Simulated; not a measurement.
# Nudged elastic band run: C₂H₆AlBrGe

Input:

```yaml
crystal:
  periodic: [false, false, false]
  atoms:
    - { symbol: Al, position_ang: [-1.806404, -0.141132, 0.703775] }
    - { symbol: C, position_ang: [0.026611, -0.889626, 0.93142] }
    - { symbol: C, position_ang: [1.148975, -0.581906, 0.259537] }
    - { symbol: Ge, position_ang: [1.190521, 0.732396, -1.144091] }
    - { symbol: Br, position_ang: [-1.065826, 1.492077, -1.219891] }
    - { symbol: H, position_ang: [-2.301014, 0.89116, 1.813213] }
    - { symbol: H, position_ang: [-2.862872, -1.058457, -0.060247] }
    - { symbol: H, position_ang: [0.161916, -1.663197, 1.707251] }
    - { symbol: H, position_ang: [2.112904, -1.067319, 0.474944] }
    - { symbol: H, position_ang: [2.003676, 2.009384, -0.876632] }
    - { symbol: H, position_ang: [1.456714, 0.219719, -2.56878] }
basis:
  gaussian: { orbitals: def2-SVP }
hamiltonian:
  xc: pbe0
  dispersion: d4
neb:
  order_check: false
  images: 7
  f_tol: 0.03
  max_iterations: 28
  final_atoms:
    - { symbol: Al, position_ang: [-1.85327371, -0.27384068, 1.02719198] }
    - { symbol: C, position_ang: [0.02216533, -0.7827923, 1.19547993] }
    - { symbol: C, position_ang: [0.97610835, -0.41474613, 0.31552157] }
    - { symbol: Ge, position_ang: [0.72970054, 0.67731648, -1.28702166] }
    - { symbol: Br, position_ang: [2.85151038, 0.83965149, -2.21999579] }
    - { symbol: H, position_ang: [-2.95618374, -0.72206359, 2.07558924] }
    - { symbol: H, position_ang: [-2.20836735, 0.62010156, -0.24319623] }
    - { symbol: H, position_ang: [0.36572156, -1.40295072, 2.0390965] }
    - { symbol: H, position_ang: [2.02038484, -0.73147067, 0.4612987] }
    - { symbol: H, position_ang: [-0.15987079, 0.01875649, -2.35196258] }
    - { symbol: H, position_ang: [0.27730559, 2.11513707, -0.99150266] }
  initial_path:
    images:
      - { positions_ang: [[-1.806404, -0.141132, 0.703775], [0.026611, -0.889626, 0.93142], [1.148975, -0.581906, 0.259537], [1.190521, 0.732396, -1.144091], [-1.065826, 1.492077, -1.219891], [-2.301014, 0.89116, 1.813213], [-2.862872, -1.058457, -0.060247], [0.161916, -1.663197, 1.707251], [2.112904, -1.067319, 0.474944], [2.003676, 2.009384, -0.876632], [1.456714, 0.219719, -2.56878]] }
      - { positions_ang: [[-1.80652116, -0.2989491, 0.7059024], [0.03336923, -0.82416499, 1.00077783], [1.11775824, -0.46748433, 0.30910276], [1.11879028, 0.7135956, -1.18188384], [-0.35644523, 1.82718489, -1.21910301], [-2.45555126, 0.32800355, 1.7857799], [-2.72744464, -0.84046571, -0.2253778], [0.2028499, -1.4995803, 1.82565512], [2.1010393, -0.83112049, 0.58491312], [1.90594561, 1.47238547, -1.23528452], [0.93141074, 0.36369443, -2.32998297]] }
      - { positions_ang: [[-1.80663833, -0.45676621, 0.7080298], [0.04012747, -0.75870398, 1.07013566], [1.08654149, -0.35306267, 0.35866852], [1.04705956, 0.69479521, -1.21967668], [0.35293553, 2.16229277, -1.21831502], [-2.61008853, -0.2351529, 1.75834681], [-2.59201729, -0.62247443, -0.39050859], [0.2437838, -1.3359636, 1.94405923], [2.0891746, -0.59492198, 0.69488224], [1.80821522, 0.93538694, -1.59393703], [0.40610747, 0.50766985, -2.09118594]] }
      - { positions_ang: [[-1.80675549, -0.61458331, 0.7101572], [0.0468857, -0.69324297, 1.1394935], [1.05532473, -0.238641, 0.40823429], [0.97532884, 0.67599481, -1.25746952], [1.0623163, 2.49740066, -1.21752703], [-2.76462579, -0.79830935, 1.73091371], [-2.45658993, -0.40448314, -0.55563939], [0.2847177, -1.1723469, 2.06246335], [2.0773099, -0.35872347, 0.80485136], [1.71048483, 0.39838841, -1.95258955], [-0.11919579, 0.65164528, -1.85238891]] }
      - { positions_ang: [[-1.80687266, -0.77240042, 0.7122846], [0.05364393, -0.62778196, 1.20885133], [1.02410798, -0.12421933, 0.45780005], [0.90359813, 0.65719442, -1.29526236], [1.77169707, 2.83250854, -1.21673904], [-2.91916305, -1.36146581, 1.70348061], [-2.32116257, -0.18649186, -0.72077019], [0.3256516, -1.0087302, 2.18086747], [2.06544519, -0.12252496, 0.91482048], [1.61275444, -0.13861012, -2.31124207], [-0.64449905, 0.7956207, -1.61359188]] }
      - { positions_ang: [[-1.81847292, -0.64776048, 0.79101145], [0.04577428, -0.66653455, 1.20550848], [1.01210807, -0.19685103, 0.42223043], [0.86012373, 0.66222493, -1.29320219], [2.0416504, 2.33429428, -1.46755323], [-2.92841823, -1.20161525, 1.79650777], [-2.29296377, 0.0151565, -0.6013767], [0.33566909, -1.10728533, 2.14542472], [2.0541801, -0.27476139, 0.80144004], [1.16959814, -0.09926847, -2.32142219], [-0.41404789, 1.12549979, -1.45806957]] }
      - { positions_ang: [[-1.83007318, -0.52312055, 0.86973829], [0.03790463, -0.70528713, 1.20216563], [1.00010816, -0.26948273, 0.38666081], [0.81664933, 0.66725545, -1.29114201], [2.31160373, 1.83608002, -1.71836742], [-2.9376734, -1.0417647, 1.88953492], [-2.26476496, 0.21680485, -0.48198321], [0.34568658, -1.20584046, 2.10998198], [2.04291502, -0.42699782, 0.68805959], [0.72644183, -0.05992681, -2.33160232], [-0.18359673, 1.45537889, -1.30254727]] }
      - { positions_ang: [[-1.84167345, -0.39848061, 0.94846514], [0.03003498, -0.74403972, 1.19882278], [0.98810826, -0.34211443, 0.35109119], [0.77317493, 0.67228596, -1.28908183], [2.58155706, 1.33786575, -1.9691816], [-2.94692857, -0.88191414, 1.98256208], [-2.23656615, 0.41845321, -0.36258972], [0.35570407, -1.30439559, 2.07453924], [2.03164993, -0.57923424, 0.57467914], [0.28328552, -0.02058516, -2.34178245], [0.04685443, 1.78525798, -1.14702496]] }
      - { positions_ang: [[-1.85327371, -0.27384068, 1.02719198], [0.02216533, -0.7827923, 1.19547993], [0.97610835, -0.41474613, 0.31552157], [0.72970054, 0.67731648, -1.28702166], [2.85151038, 0.83965149, -2.21999579], [-2.95618374, -0.72206359, 2.07558924], [-2.20836735, 0.62010156, -0.24319623], [0.36572156, -1.40295072, 2.0390965], [2.02038484, -0.73147067, 0.4612987], [-0.15987079, 0.01875649, -2.35196258], [0.27730559, 2.11513707, -0.99150266]] }
```

Launched with:

```bash
$ dft run input.yaml --threads 2 --pin off --max-ram 3072MiB --backend cpu --events-out ev --progress --plain --runs-dir out
```

Output, in part (warnings, iteration lines, the closing report on the highest movable image, with atoms numbered from 0):

```
NEB end point (image 0): max|allowed force component| = 5.046e-3 eV/Å (the criterion of neb.relax_end_points is 1.000e-2)
NEB end point (image 8): max|allowed force component| = 1.451e-2 eV/Å (the criterion of neb.relax_end_points is 1.000e-2)
NEB iter   1: max|band force component| = 5.452e1 eV/Å  barrier→ = 29.2593 eV  barrier← = 28.7308 eV  Δτ_max = 0.2000 Å  (239 SCF iters)
NEB iter   2: max|band force component| = 3.073e1 eV/Å  barrier→ = 14.5209 eV  barrier← = 13.9925 eV  Δτ_max = 0.1972 Å  (230 SCF iters)
NEB iter   3: max|band force component| = 1.495e1 eV/Å  barrier→ = 5.8509 eV  barrier← = 5.3224 eV  Δτ_max = 0.2000 Å  (216 SCF iters)
NEB iter   4: max|band force component| = 6.817e0 eV/Å  barrier→ = 2.2613 eV  barrier← = 1.7328 eV  Δτ_max = 0.2000 Å  (213 SCF iters)
NEB iter   5: max|band force component| = 2.345e0 eV/Å  barrier→ = 0.9965 eV  barrier← = 0.4680 eV  Δτ_max = 0.1978 Å  (213 SCF iters)
NEB iter   6: max|band force component| = 1.350e0 eV/Å  barrier→ = 0.6769 eV  barrier← = 0.1484 eV  Δτ_max = 0.1991 Å  (211 SCF iters)
NEB iter   7: max|band force component| = 5.833e-1 eV/Å  barrier→ = 0.5545 eV  barrier← = 0.0260 eV  Δτ_max = 0.2000 Å  (210 SCF iters)
NEB iter   8: max|band force component| = 3.915e-1 eV/Å  barrier→ = 0.5429 eV  barrier← = 0.0145 eV  CI = image 6  Δτ_max = 0.2000 Å  (209 SCF iters)
NEB iter   9: max|band force component| = 2.738e-1 eV/Å  barrier→ = 0.5466 eV  barrier← = 0.0181 eV  CI = image 6  Δτ_max = 0.0987 Å  (210 SCF iters)
NEB iter  10: max|band force component| = 3.317e-1 eV/Å  barrier→ = 0.5449 eV  barrier← = 0.0165 eV  CI = image 6  Δτ_max = 0.0493 Å  (208 SCF iters)
NEB iter  11: max|band force component| = 2.040e-1 eV/Å  barrier→ = 0.5442 eV  barrier← = 0.0157 eV  CI = image 6  Δτ_max = 0.0492 Å  (192 SCF iters)
NEB iter  12: max|band force component| = 7.341e-2 eV/Å  barrier→ = 0.5439 eV  barrier← = 0.0154 eV  CI = image 6  Δτ_max = 0.0626 Å  (200 SCF iters)
NEB iter  13: max|band force component| = 7.033e-2 eV/Å  barrier→ = 0.5438 eV  barrier← = 0.0153 eV  CI = image 6  Δτ_max = 0.0838 Å  (189 SCF iters)
NEB iter  14: max|band force component| = 5.230e-2 eV/Å  barrier→ = 0.5436 eV  barrier← = 0.0152 eV  CI = image 6  Δτ_max = 0.0827 Å  (179 SCF iters)
NEB iter  15: max|band force component| = 7.193e-2 eV/Å  barrier→ = 0.5435 eV  barrier← = 0.0150 eV  CI = image 6  Δτ_max = 0.0181 Å  (171 SCF iters)
NEB iter  16: max|band force component| = 3.715e-2 eV/Å  barrier→ = 0.5433 eV  barrier← = 0.0149 eV  CI = image 6  Δτ_max = 0.0157 Å  (174 SCF iters)
NEB iter  17: max|band force component| = 1.742e-2 eV/Å  barrier→ = 0.5433 eV  barrier← = 0.0148 eV  CI = image 6  Δτ_max = 0.0000 Å  (356 SCF iters)
Total energy: -135293.08337468 eV, -4971.9291090740 hartree
Atom 0 at    -1.931845    -0.466786     0.950651 Å, force     0.004238     0.002827     0.001216 eV/Å
Atom 1 at     0.003886    -0.683685     1.156079 Å, force    -0.002311    -0.003254     0.000759 eV/Å
Atom 2 at     1.000184    -0.312281     0.325728 Å, force     0.001055     0.000740    -0.004663 eV/Å
Atom 3 at     0.834746     0.640249    -1.361404 Å, force    -0.004216     0.000404     0.005710 eV/Å
Atom 4 at     2.613880     2.131167    -1.409896 Å, force     0.002652     0.002032     0.001234 eV/Å
Atom 5 at    -2.867585    -0.910550     2.154676 Å, force    -0.000742     0.000843     0.000838 eV/Å
Atom 6 at    -2.545335     0.095036    -0.402903 Å, force    -0.000586    -0.001841    -0.002016 eV/Å
Atom 7 at     0.337974    -1.202778     2.070542 Å, force    -0.000869     0.002090    -0.001979 eV/Å
Atom 8 at     2.044678    -0.535593     0.592718 Å, force    -0.000846     0.000896    -0.002578 eV/Å
Atom 9 at     1.024173    -0.281666    -2.577537 Å, force    -0.000830     0.000226     0.000981 eV/Å
Atom 10 at    -0.449554     1.469987    -1.478154 Å, force     0.002454    -0.004962     0.000498 eV/Å
Dipole moment:    -0.217777    -0.334934     0.151045 e Å
```

The run converged. A vibrational analysis at the climbing image gives no mode beyond 40i cm⁻¹: the surface is too flat there to confirm a saddle point. The orbitals stay closed-shell, which can raise the energy where a bond breaks towards radicals; this wasn't checked here.

Final band (atoms are numbered from 1 in the order of the input):

| image | path coordinate (Å) | energy (eV) | Al1–Br5 (Å) | dihedral C2–C3–Ge4–Br5 (°) |
| --- | --- | --- | --- | --- |
| 0 | 0.00 | 0.00 | 2.63 | 1 |
| 1 | 1.25 | 0.04 | 2.64 | 21 |
| 2 | 2.51 | 0.18 | 2.80 | 40 |
| 3 | 3.76 | 0.47 | 3.79 | 60 |
| 4 | 5.02 | 0.53 | 4.64 | 87 |
| 5 | 6.27 | 0.54 | 5.33 | 114 |
| 6 | 7.53 | 0.54 | 5.74 | 141 |
| 7 | 8.41 | 0.54 | 5.84 | 160 |
| 8 | 9.29 | 0.53 | 5.82 | 180 |

Time of the run: 11 min on 2 threads of Arm Neoverse V2 (shared host), peak memory 0.43 GiB.
